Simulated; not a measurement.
Results of a calculation; reference values are marked as such.
The rhodium ion Rh+, 44 electrons, occupied as [Kr] 4d8 (the NIST ground configuration).

Code: a radial shooting solver on a logarithmic mesh with Libxc functionals. Model: scalar-relativistic Kohn-Sham, AM05, spin-polarised, spherical densities, finite nucleus; open shells are filled with parallel spins first (spin-orbit coupling, left out, can overturn this in heavy ions); Fermi nuclear charge, rms radius 4.4945 fm.

Energy parts (Ry):
part                        energy
total                  -9558.75598
kinetic                 9897.00581
electron-nucleus      -23057.35713
Hartree                 3869.44294
exchange-correlation    -267.84760

Orbitals (lengths in bohr, moments of r in powers of bohr; r(max) is where P^2 peaks):
| orbital | occ. | eigenvalue (Ry) | <r> | r(max) |
|---|---|---|---|---|
| 1s up | 1 | -1691.761 | 0.03266 | 0.02119 |
| 1s down | 1 | -1691.761 | 0.03266 | 0.02119 |
| 2s up | 1 | -245.7961 | 0.1421 | 0.1199 |
| 2s down | 1 | -245.7747 | 0.1420 | 0.1199 |
| 2p up | 3 | -220.4378 | 0.1238 | 0.09579 |
| 2p down | 3 | -220.4213 | 0.1238 | 0.09579 |
| 3s up | 1 | -44.34233 | 0.3912 | 0.3518 |
| 3s down | 1 | -44.32871 | 0.3912 | 0.3519 |
| 3p up | 3 | -36.00830 | 0.3909 | 0.3449 |
| 3p down | 3 | -35.99310 | 0.3908 | 0.3449 |
| 3d up | 5 | -22.65995 | 0.3706 | 0.2911 |
| 3d down | 5 | -22.63851 | 0.3705 | 0.2911 |
| 4s up | 1 | -6.65629 | 0.9814 | 0.8815 |
| 4s down | 1 | -6.56468 | 0.9803 | 0.8806 |
| 4p up | 3 | -4.30842 | 1.083 | 0.9448 |
| 4p down | 3 | -4.21307 | 1.082 | 0.9437 |
| 4d up | 5 | -1.03862 | 1.534 | 1.149 |
| 4d down | 3 | -0.94563 | 1.556 | 1.148 |
| 5s up | 0 | -0.80635 | 2.918 | 2.479 |
| 5s down | 0 | -0.76097 | 2.997 | 2.530 |
| 5p up | 0 | -0.45475 | 3.814 | 3.146 |
| 5p down | 0 | -0.43079 | 3.950 | 3.257 |

The highest occupied level is 4d down at -12.866 eV. Spin moment in Bohr magnetons: 2. For comparison, the ionisation energy in NIST's Atomic Spectra Database is 18.080 eV (semi-empirical). In exact Kohn-Sham theory the highest level is minus the ionisation energy, but local and semilocal functionals leave it too shallow, through self-interaction and a potential that decays too fast; potentials with the right tail come closer.

Cost: the calculation behind this took 0.29 s of wall time on one thread (processor not recorded).
